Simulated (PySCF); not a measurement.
## MSi for M along the halogens

CCSD(T) with triple-zeta basis sets in PySCF, for the lowest determinant that a PBE0 search found; no spin–orbit coupling. De refers to high-spin ground-configuration atoms.

```tsv
M	basis	reference, frozen orbitals	state (unpaired electrons)	Re (Å)	ωe (cm⁻¹)	De (eV)
Cl	x2c-TZVPPall	UHF, 10	doublet (π ↑)	2.073	535	4.18
Br	def2-TZVPP	UHF, 14	doublet (π ↑)	2.235	424	3.69
At	def2-TZVPP	UHF, 9	doublet (π ↑)	2.542	333	2.85
```

(1) The row for M = I is missing. Estimate Re, ωe and De as the mean of the rows for Br and At, and compare with the calculation.

The rows differ in basis set, which adds steps of its own.

Correlated steps freeze the inner cores (9 to 14 orbitals); shallow outer-core shells are correlated. These are scalar-relativistic numbers at best; spin–orbit coupling would shift them, the dissociation energy most. States were picked by a PBE0 search and need not be the measured ground states.

Results:

(1) The means are 2.388 Å, 378 cm⁻¹ and 3.27 eV. UHF-CCSD(T) in def2-TZVPP gives SiI as a doublet (π ↑) with Re = 2.448 Å, ωe = 361 cm⁻¹, De = 3.10 eV, so the estimate is off by -5.9 pm, +5 % and +0.17 eV.
